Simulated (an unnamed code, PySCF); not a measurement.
C$_{2}$H$_{10}$InNP$_{2}$, singlet, geometry from GFN2-xTB (such geometries of metal compounds can be far from the true shape) (all electrons, no relativity), with bond 10-4 at 2.4 times its length. Base run: CASSCF(6,5)/STO-3G in PySCF.

The PySCF input:
```python
from pyscf import gto, scf, mcscf
import numpy

mol = gto.Mole()
mol.atom = '''
    In   -0.04823848    0.25924693    0.22055855
    N    -0.39901577   -1.58339527   -0.76832709
    C    -1.54416150   -1.69675209   -1.64005930
    C    -0.14452626   -2.81143531   -0.05350125
    H    -1.32191004   -2.38574483   -2.46539920
    H    -2.43864970   -2.07651500   -1.12186158
    H    -1.77031567   -0.71409549   -2.06415158
    H    -1.03574885   -3.19389591    0.46831862
    H     0.19067868   -3.59010195   -0.75108152
    H     1.76203468   -2.40370152    1.70476160
    P    -0.81339779    2.24674560   -1.25520809
    H     0.01427511    1.71501217   -2.25162864
    H     0.24134352    3.01041612   -0.74306653
    P     1.87167768    0.04087820    1.94790539
    H     2.21357992    1.37676141    1.71166407
    H     2.67159683   -0.38485506    0.87992227
'''
mol.basis = 'sto-3g'
mol.verbose = 3
mol.build()

mf = scf.RHF(mol)
mf.kernel()
mc = mcscf.CASSCF(mf, 5, 6)
mc.fix_spin_(ss=0.0)
mc.kernel()
occ = numpy.linalg.eigvalsh(mc.fcisolver.make_rdm1(mc.ci, mc.ncas, mc.nelecas))[::-1]
ss = mc.fcisolver.spin_square(mc.ci, mc.ncas, mc.nelecas)[0]
print('natural occupations', occ.round(4), ' <S^2>', round(ss, 4))
```

Programs used: unnamed code, PySCF; a row that names a program was run with it.

Each row names what was changed in the base input (with any setting that the change needs).

| change | ΔE vs base (mEh) | natural occupations | <S^2> of the state |
|---|---|---|---|
| base | 0.000 | 2.00 1.97 1.30 0.70 0.03 | 0.00 |
| solver = newton | -0.066 | 2.00 1.97 1.30 0.70 0.03 | 0.00 |
| active space = 2 electrons, 3 orbitals | 12.734 | 1.30 0.70 0.00 | 0.00 |
| start = MP2 natural orbitals | -0.066 | 2.00 1.97 1.30 0.70 0.03 | 0.00 |
| code = unnamed; correction = SC-NEVPT2, all electrons | … | - | - |
| fix_spin_ = off | -0.066 | 2.00 1.97 1.30 0.70 0.03 | 0.00 |
| active space = 8 electrons, 6 orbitals | -0.404 | 2.00 2.00 1.97 1.30 0.70 0.03 | 0.00 |
| active space = 4 electrons, 6 orbitals | -0.182 | 1.97 1.30 0.70 0.03 0.00 0.00 | 0.00 |
| code = unnamed | … | - | - |
| active space = 2 electrons, 2 orbitals | 12.734 | 1.30 0.70 | 0.00 |
| conv_tol = 1e-5 | 0.002 | 2.00 1.97 1.30 0.70 0.03 | 0.00 |

**Question.** Fill in the missing entries.

**Answer.** 
- code = unnamed; correction = SC-NEVPT2, all electrons, ΔE vs base (mEh): -237.2
- code = unnamed, ΔE vs base (mEh): -5.553

Active orbitals are taken around the Fermi level unless the row says otherwise; CASSCF can end in different local minima, and two programs can end on different orbitals. State-averaged rows give the lowest state.
